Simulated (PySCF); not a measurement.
**Excitation energy of Np by level of theory**

Np [Rn] 5f4 6d1 7s2 (high-spin determinant) → Np [Rn] 5f5 7s2 (high-spin determinant), as a difference of total energies. All numbers are calculated (PySCF 2.14, the spin-free X2C one-electron Hamiltonian (Gaussian nucleus), in ANO-RCC-VTZP (9s8p6d4f2g1h, 120 functions)). Correlated levels: valence: [Xe] 4f14 5d10 frozen; valence and next inner shell: [Kr] 4d10 4f14 frozen. The calculations carry no spin-orbit coupling.

```json
{"method": "UHF", "excitation energy (cm⁻¹)": "8986.6"}
{"method": "MP2 (valence)", "excitation energy (cm⁻¹)": "-3208.6"}
{"method": "SCS-MP2 (valence)", "excitation energy (cm⁻¹)": "1007.9"}
{"method": "MP2 (valence and next inner shell)", "excitation energy (cm⁻¹)": "-5352.7"}
{"method": "SCS-MP2 (valence and next inner shell)", "excitation energy (cm⁻¹)": "-1214.8"}
```

Question: How much does correlation contribute at MP2 (valence and next inner shell)?

Answer: -5352.7 − (8986.6) = -14339.3 cm⁻¹, measured against UHF.

One determinant can mix LS terms or lose the atom's symmetry, so its energy needn't be that of a pure term.
